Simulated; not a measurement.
The numbers below are computed, except where a source is named.
Fm15+, configuration [Hg] 5f5. Level of theory: scalar-relativistic Kohn-Sham, r2SCAN, spin-polarised, spherical densities, finite nucleus; open shells are filled with parallel spins first (spin-orbit coupling, left out, can overturn this in heavy ions); meta-GGA in the generalised Kohn-Sham scheme; Fermi nuclear charge, rms radius 5.89 fm (estimated from 0.836 A^(1/3) + 0.57 fm) (a radial shooting solver on a logarithmic mesh with Libxc functionals).

Unscreened Slater integrals over Kohn-Sham orbitals (eV). They are taken over the spin-up orbitals.

| integral | value |
|---|---|
| F0(5f,5f) | 28.842 |
| F2(5f,5f) | 15.034 |
| F4(5f,5f) | 10.134 |
| F6(5f,5f) | 7.5713 |
| F0(5f,6s) | 24.765 |
| G3(5f,6s) | 6.5313 |
| F0(5f,5d) | 31.117 |
| F2(5f,5d) | 15.990 |
| F4(5f,5d) | 10.741 |
| G1(5f,5d) | 19.767 |
| G3(5f,5d) | 12.497 |
| G5(5f,5d) | 9.0369 |
| F0(5f,5p) | 32.467 |
| F2(5f,5p) | 15.991 |
| G2(5f,5p) | 14.250 |
| G4(5f,5p) | 9.8228 |
| F0(6s,6s) | 22.556 |
| F0(6s,5d) | 25.970 |
| G2(6s,5d) | 4.5979 |
| F0(6s,5p) | 26.641 |
| G1(6s,5p) | 2.7626 |
| F0(5d,5d) | 34.165 |
| F2(5d,5d) | 18.196 |
| F4(5d,5d) | 12.503 |
| F0(5d,5p) | 36.060 |
| F2(5d,5p) | 19.044 |
| G1(5d,5p) | 23.893 |
| G3(5d,5p) | 15.168 |
| F0(5p,5p) | 38.427 |
| F2(5p,5p) | 20.757 |

Derived for the open shells (J is the average intra-shell exchange parameter used in DFT+U). 5f: F4/F2 = 0.674, F6/F2 = 0.504, J = (286 F2 + 195 F4 + 250 F6)/6435 = 1.269 eV.

Run time: the run behind this took 0.29 s of wall time on one thread (processor not recorded).
